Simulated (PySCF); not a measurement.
Al2Br4Cl2, singlet, at a GFN2-xTB geometry (such geometries of metal compounds can be far from the true shape). Base run: BLYP/def2-SVP (PySCF).

Input for PySCF:
```python
from pyscf import gto, scf, dft

mol = gto.Mole()
mol.atom = '''
    Al    1.57595536    0.00517341    0.00804786
    Al   -1.57595536   -0.00517341   -0.00804786
    Cl   -0.00501825    1.56010127   -0.02019171
    Br    2.60933037   -0.00076430    2.00133907
    Br    2.62957257    0.01796212   -1.97458581
    Cl    0.00501825   -1.56010127    0.02019171
    Br   -2.62979808    0.05214538    1.97367844
    Br   -2.60910486   -0.06934319   -2.00043169
'''
mol.basis = 'def2-svp'
mol.verbose = 4
mol.build()

mf = dft.RKS(mol)
mf.xc = 'blyp'
mf.kernel()
mf.analyze()
```

Each row names what was changed in the base input (with any setting that the change needs).

```
change                                           ΔE vs base (mEh)  fitting functions
-----------------------------------------------  ----------------  -----------------
base                                                        0.000                  -
auxbasis = even-tempered beta=1.6                          -0.006               2724
auxbasis = def2-svp-ri                                   -38158.8                756
auxbasis = default (with mf = mf.density_fit())            -0.550                436
auxbasis = autoaux                                         -0.151               1862
auxbasis = def2-universal-jkfit                            -0.150               1576
auxbasis = even-tempered beta=3.0                         -79.965               1236
auxbasis = cc-pvqz-jkfit                                   -0.290               1464
auxbasis = def2-universal-jfit                             -0.550                436
auxbasis = cc-pvtz-ri                                    -38843.0               1152
```

A fitting set is made for a task (jfit for Coulomb, jkfit for Coulomb and exchange, ri for correlation) and for a family of orbital bases.
